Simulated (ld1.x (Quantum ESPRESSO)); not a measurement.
**barium (Ba) PAW: all-electron and pseudo phase curves**

```
Element                 : Ba
Generator               : ld1.x (Quantum ESPRESSO) 7.5
Type                    : PAW
Functional              : LDA (PZ)
Relativity              : scalar-relativistic
Frozen core             : [Kr] 4d10
Valence charge          : 10
Reference configuration : 5s2 5p6 5d0 6s1.75 6p0.25
Partial waves           : 5s (bound): rcut 2.35, rcutus 3.10 bohr; 6s (bound): rcut 2.35, rcutus 3.10 bohr; 5p (bound): rcut 2.70, rcutus 2.95 bohr; 6p (bound): rcut 2.70, rcutus 2.95 bohr; 5d (bound, empty): rcut 2.50, rcutus 3.40 bohr; 5d channel at 2.5 Ry: rcut 2.50, rcutus 3.40 bohr
Local potential         : all-electron potential smoothed inside 3.00 bohr (lloc = -1)
Core correction         : a·sin(br)/r model core inside 2.30 bohr
Augmentation charge     : BESSEL, radius 1.75 bohr
```

The phase is arctan(r·u′/u) with u = r·R(r), unwrapped; energies in Ry, scanned from -5 to 5 Ry. A pole is an energy at which the radial function vanishes at the test radius. The pseudo phase is shifted by a multiple of π to meet the all-electron one at the reference energy, and phase errors are pseudo minus all-electron; the curves can meet again beyond the range given. Levels narrower than the energy grid can be missing from the lists of poles.

For each channel, where are the poles, and over which energies does the pseudopotential scatter like the atom?

```json
{"channel": "s", "radius (bohr)": "3.69", "reference energy (Ry)": "-0.26", "poles, all-electron": "-2.48, 1.35", "poles, pseudo": "-2.48, 1.37", "unbroken range about the reference energy with phases within 0.05 rad": "below 2.9", "phase error 1 Ry above the reference energy (rad)": "+0.002"}
{"channel": "p", "radius (bohr)": "3.69", "reference energy (Ry)": "-0.10", "poles, all-electron": "-1.32, 2.20", "poles, pseudo": "-1.31, -0.97, 0.88", "unbroken range about the reference energy with phases within 0.05 rad": "-0.7 to 0.1", "phase error 1 Ry above the reference energy (rad)": "-0.440"}
{"channel": "d", "radius (bohr)": "3.69", "reference energy (Ry)": "-0.17", "poles, all-electron": "0.30, 3.79", "poles, pseudo": "0.29, 3.62", "unbroken range about the reference energy with phases within 0.05 rad": "below 1.5", "phase error 1 Ry above the reference energy (rad)": "-0.010"}
```

The ghost test of this file was not conclusive. Its overlap operator is not positive definite in a basis up to 400 Ry (lowest eigenvalue p -5.91), so the file is unfit for use: the generalised eigenproblem breaks down once the basis is large enough, and its test numbers describe a broken file.

Phases in the s channel:

```csv
E (Ry),all-electron,pseudo
-5.00,1.440,1.440
-4.74,1.435,1.435
-4.48,1.431,1.431
-4.22,1.425,1.425
-3.96,1.419,1.419
-3.70,1.411,1.412
-3.44,1.403,1.403
-3.18,1.391,1.391
-2.92,1.373,1.373
-2.66,1.319,1.319
-2.40,-1.700,-1.700
-2.14,-1.761,-1.761
-1.88,-1.790,-1.790
-1.62,-1.819,-1.819
-1.36,-1.855,-1.855
-1.10,-1.908,-1.908
-0.84,-1.992,-1.992
-0.58,-2.151,-2.151
-0.32,-2.541,-2.541
-0.06,-3.488,-3.487
0.20,-4.192,-4.191
0.46,-4.453,-4.451
0.72,-4.574,-4.572
0.98,-4.646,-4.643
1.24,-4.695,-4.692
1.50,-4.734,-4.730
1.76,-4.769,-4.763
2.02,-4.803,-4.795
2.28,-4.841,-4.828
2.54,-4.887,-4.866
2.80,-4.952,-4.915
3.06,-5.060,-4.986
3.32,-5.291,-5.106
3.58,-5.964,-5.360
3.84,-7.019,-6.032
4.10,-7.434,-6.977
4.36,-7.592,-7.387
4.62,-7.674,-7.554
4.88,-7.724,-7.641
```

The calculation behind this took 3 s of wall time on one thread (processor not recorded).
